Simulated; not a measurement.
Relaxation of a periodic cell of 28 atoms, H4CSO (packed as 4 SH2 + 4 H2CO, density as packed 0.80 g/cm³ with natural masses), to a largest force component of 0.3 eV/Å in at most 15 steps.

The calculation used DFT PBEsol, scalar-relativistic, plane waves, PAW. Settings: accuracy low, cutoff 420 eV, k mesh 1x1x1, fermi-dirac smearing 0.02 eV, no spin polarisation.

```xyz
28
Lattice="8.1049 0.0000 0.0000 0.0000 8.1049 0.0000 0.0000 0.0000 8.1049" Properties=species:S:1:pos:R:3:forces:R:3
S 0.205 1.108 5.783 -0.10 0.08 0.24
H -0.085 1.629 4.583 0.02 0.04 -0.33
H 0.129 -0.154 5.340 -0.11 -0.44 -0.25
S 0.677 1.960 0.850 0.07 0.18 1.15
H 0.202 2.397 -0.324 -0.07 0.19 -0.33
H 1.044 0.773 0.348 0.13 -0.19 -0.18
S 3.549 6.258 5.805 0.38 0.37 0.17
H 3.350 5.740 4.586 -0.08 -0.16 -0.27
H 2.503 5.612 6.336 -0.28 -0.26 -0.01
S 6.511 5.579 3.967 0.13 0.03 0.58
H 6.764 6.485 3.013 -0.07 0.22 -0.33
H 6.256 4.605 3.084 0.00 -0.23 -0.30
O 4.253 2.332 8.237 -0.02 0.06 -0.79
C 4.207 2.355 7.018 0.10 -0.07 1.05
H 4.195 3.300 6.448 0.00 0.38 -0.13
H 4.173 1.432 6.414 -0.03 -0.35 -0.13
O 2.315 2.936 4.416 0.61 0.31 -0.79
C 2.925 3.060 3.366 -0.64 -0.49 0.94
H 3.210 4.048 2.966 0.10 0.52 -0.17
H 3.228 2.191 2.757 0.12 -0.28 -0.21
O 0.401 4.116 6.546 -0.20 1.00 0.42
C 0.248 5.166 7.148 0.02 -1.23 -0.53
H -0.054 5.195 8.209 -0.13 -0.08 0.46
H 0.401 6.147 6.667 0.07 0.36 -0.34
O 4.245 7.132 1.950 -0.33 -0.47 -0.98
C 3.995 6.609 0.877 0.51 0.62 1.43
H 3.022 6.738 0.373 -0.48 0.12 -0.16
H 4.728 5.976 0.347 0.28 -0.23 -0.21
```

Q: Where does it end, and by what steps?

A: It did not converge within its limit. Limits of this set-up: coarse k mesh, low accuracy level. After 14 steps the energy has fallen by 1.334 eV; H9 moved furthest, 1.59 Å.

```json
{"step": "0", "energy less start (eV)": "0.0000", "largest force component (eV/Å)": "1.433", "accepted": "yes"}
{"step": "1", "energy less start (eV)": "-0.2549", "largest force component (eV/Å)": "0.969", "accepted": "yes"}
{"step": "2", "energy less start (eV)": "-0.2874", "largest force component (eV/Å)": "1.376", "accepted": "yes"}
{"step": "3", "energy less start (eV)": "-0.5482", "largest force component (eV/Å)": "0.662", "accepted": "yes"}
{"step": "4", "energy less start (eV)": "-0.6791", "largest force component (eV/Å)": "1.113", "accepted": "yes"}
{"step": "5", "energy less start (eV)": "-0.7692", "largest force component (eV/Å)": "1.400", "accepted": "yes"}
{"step": "6", "energy less start (eV)": "-0.8755", "largest force component (eV/Å)": "1.214", "accepted": "yes"}
{"step": "7", "energy less start (eV)": "-0.9651", "largest force component (eV/Å)": "1.045", "accepted": "yes"}
{"step": "8", "energy less start (eV)": "-1.0593", "largest force component (eV/Å)": "0.742", "accepted": "yes"}
{"step": "9", "energy less start (eV)": "-1.1352", "largest force component (eV/Å)": "1.343", "accepted": "yes"}
{"step": "10", "energy less start (eV)": "-1.2230", "largest force component (eV/Å)": "0.334", "accepted": "yes"}
{"step": "11", "energy less start (eV)": "-1.2534", "largest force component (eV/Å)": "1.149", "accepted": "yes"}
{"step": "12", "energy less start (eV)": "-0.9524", "largest force component (eV/Å)": "2.407", "accepted": "no"}
{"step": "13", "energy less start (eV)": "-1.3036", "largest force component (eV/Å)": "0.620", "accepted": "yes"}
{"step": "14", "energy less start (eV)": "-1.3341", "largest force component (eV/Å)": "0.745", "accepted": "yes"}
```

```xyz
28
Lattice="8.1049 0.0000 0.0000 0.0000 8.1049 0.0000 0.0000 0.0000 8.1049" Properties=species:S:1:pos:R:3
S -0.083 0.678 5.619
H 0.928 1.506 5.205
H 0.163 -0.211 4.622
S 0.714 2.228 1.305
H 0.616 3.244 0.361
H 1.811 1.732 0.672
S 3.158 5.809 5.495
H 4.309 5.600 4.787
H 2.601 4.617 5.099
S 6.603 5.640 3.378
H 5.501 6.173 2.742
H 6.317 4.381 2.958
O 3.783 2.090 7.928
C 4.296 2.211 6.833
H 4.638 3.209 6.438
H 4.428 1.336 6.142
O 2.200 2.859 4.407
C 2.629 2.721 3.267
H 2.909 3.602 2.643
H 2.903 1.717 2.860
O 0.514 4.640 7.275
C 0.159 5.655 7.843
H -0.175 5.639 8.913
H 0.139 6.638 7.309
O 3.960 6.908 1.953
C 3.896 6.771 0.741
H 3.025 7.150 0.147
H 4.657 6.183 0.168
```

Run time: 52 s on 1 thread of Arm Neoverse V1, on a shared host, peak memory 0.49 GiB.
